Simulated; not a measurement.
Input (PBE-QIDH/def2-TZVPD):

Input:
```yaml
crystal:
  periodic: [false, false, false]
  atoms:
    - {symbol: Zn, position_ang: [0.08062821, 0.01543107, 0.04053830]}
    - {symbol: H, position_ang: [-1.05266009, -1.14082203, -0.57371648]}
    - {symbol: H, position_ang: [-1.36618618, 0.67788989, -0.64243240]}
basis:
  gaussian:
    orbitals: def2-TZVPD
hamiltonian:
  xc: {name: PBE-QIDH}
magnetization: {spin_polarized: true, initial_magnetization: 2}
correlation: {electrons: outside_noble_gas}
```

Output:

```
Functional definition: PBE-QIDH
integrals: 0.03 GiB planned
573 factors; integrals over basis functions are off by at most 1.1e-3 eV
mean field: 0.24 GiB planned
mean field evaluation 1: about -48429.2114 eV, gradient 8.2e0 eV
mean field evaluation 2: about -48429.2565 eV, gradient 8.2e0 eV
mean field evaluation 4: about -48429.6900 eV, gradient 1.6e0 eV
mean field evaluation 8: about -48429.7193 eV, gradient 1.0e-1 eV
mean field evaluation 16: about -48429.7194 eV, gradient 1.4e-4 eV
mean field -48429.71944962 eV, -1779.7593629308 hartree, gradient 4.3e-6 eV, S^2 2.023081; 0 other end points of the search recorded, 0 dependent functions left out
9 core orbitals not correlated
reference -48429.71946158 eV, -1779.7593633703 hartree; 8, 6 occupied and 52, 54 virtual orbitals, 573 factors
second order -12.65393205 eV of doubles, -0.00000000 eV of singles
Total energy: -48433.93743893 eV, -1779.9143711788 hartree
```

This is triplet ZnH2 at a bent geometry, an excited state; the ground state is the linear singlet. The spin state was set by rule; other spins were not relaxed.
